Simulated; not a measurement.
Ideal-gas functions of Cl2HO2V (`[O]=[V]([OH])([Cl])[Cl]`) at 298.15 K and 1 bar, from a frequency run at PBE0-D4/def2-TZVP.

Molar mass 154.86 g/mol, point group Cs (symmetry number 1), electronic degeneracy 1, moments of inertia 178.809, 277.397, 342.544 u Å². Harmonic wavenumbers (cm⁻¹, unscaled): 132, 185, 199, 247, 292, 427, 447, 540, 674, 820, 1154, 3868.

Use S(trans) = R[1.5 ln M + 2.5 ln T − 1.1517]; rotational temperatures θ = 24.2544 K / I; S(rot) = R[ln(√π/σ · √(T³/θAθBθC)) + 1.5]; for each mode x = 1.438777 ν̃/T, S = R[x/(eˣ − 1) − ln(1 − e⁻ˣ)] and H = RT x/(eˣ − 1); 1 cm⁻¹ = 0.0119627 kJ/mol; R = 8.31446 J/(mol·K).

**Question.** By hand: the entropy, in J/(mol·K).

**Answer.** Translation 171.7. Rotation: θ = 0.1356, 0.0874, 0.0708 K, giving 117.7. Vibration, mode by mode: 12.20, 9.53, 8.96, 7.33, 6.12, 3.63, 3.37, 2.37, 1.42, 0.80, 0.21, 0.00, in all 55.9. Electronic 0.0. Sum 345.3 J/(mol·K).

**Question.** By hand: H − E and G − E in kJ/mol, counted from the electronic energy.

**Answer.** Zero-point energy ½ × 8985 × 0.0119627 = 53.7; thermal vibration 9.7; translation, rotation and pV give 4 RT = 9.9. H − E = 73.3 kJ/mol, and G − E = 73.3 − 298.15 × 345.3/1000 = -29.7 kJ/mol.

Vibration gives 16 % of the entropy, 12.2 J/(mol·K) of it from the mode under 150 cm⁻¹: soft modes count most, and the harmonic formula is weakest for them. The sum counts one conformer and one mirror image; others add a mixing term.

Wall-clock times of runs on this molecule (6 atoms): PBE0-D4/def2-TZVP relaxation, 30 s; PBE0-D4/def2-TZVP vibrational analysis, 1.9 min. They ran on 4 threads of Arm Neoverse V1. The hosts were shared, so the times are rough. The program was a development build.
